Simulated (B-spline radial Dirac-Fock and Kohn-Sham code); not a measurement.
# X-ray scattering factor of Gd

System: atomic gadolinium, 1s2 2s2 2p6 3s2 3p6 3d10 4s2 4p6 4d10 4f6 5s2 5p6 5d1 6s2 6p1 (not the ground configuration).

Input of the calculation (task.json; shells as n, l, electrons):

```json
{"items": [{
  "Z": 64,
  "q": 0,
  "cfg": [[1, 0, 2], [2, 0, 2], [2, 1, 6], [3, 0, 2], [3, 1, 6], [3, 2, 10], [4, 0, 2], [4, 1, 6], [4, 2, 10], [4, 3, 6], [5, 0, 2], [5, 1, 6], [5, 2, 1], [6, 0, 2], [6, 1, 1]],
  "A": 158,
  "rrms": 5.1569,
  "do": ["scatter"],
  "s": [0.0, 0.05, 0.1, 0.15, 0.2, 0.25, 0.3, 0.35, 0.4, 0.45, 0.5, 0.6, 0.7, 0.8, 0.9, 1.0, 1.1, 1.2, 1.4, 1.6, 1.8, 2.0, 2.5, 3.0, 3.5, 4.0, 5.0, 6.0],
  "pz": [0, 0.1, 0.2, 0.3, 0.4, 0.5, 0.6, 0.8, 1.0, 1.2, 1.4, 1.6, 1.8, 2.0, 2.5, 3.0, 4.0, 5.0, 7.0, 10.0, 15.0, 20.0, 30.0, 40.0, 60.0, 100.0],
  "hv_scatter": [1000, 2000, 5000, 8047.8, 20000, 30000, 100000, 200000]
}]}
```

Command: `python xray_run.py task.json out`

Calculated with a radial atomic solver, using Dirac-Fock densities. f₀ is the Fourier transform of the spherical electron density, S the Waller-Hartree incoherent function, and s = sin θ/λ.

```csv
s (Å⁻¹),f₀,S
0,64.000,0.000
0.05,62.355,2.058
0.1,58.967,5.222
0.15,55.492,7.905
0.2,52.162,10.418
0.25,48.901,12.805
0.3,45.746,15.054
0.35,42.781,17.188
0.4,40.063,19.186
0.45,37.600,21.016
0.5,35.372,22.667
0.6,31.488,25.542
0.7,28.190,28.069
0.8,25.368,30.394
0.9,22.985,32.564
1,21.013,34.597
1.1,19.403,36.499
1.2,18.092,38.267
1.4,16.076,41.365
1.6,14.481,43.877
1.8,13.030,45.901
2,11.642,47.574
2.5,8.622,50.821
3,6.614,53.252
3.5,5.487,55.142
4,4.829,56.641
5,3.898,58.825
6,3.058,60.261
```

f₀ starts at the number of electrons, 64, and has fallen to half at s ≈ 0.59 Å⁻¹. The sum of ⟨r²⟩ over the electrons is 100.4 bohr². It fixes the forward electron scattering factor, f_e(0) = (a₀/3)Σ⟨r²⟩ = 17.717 Å.
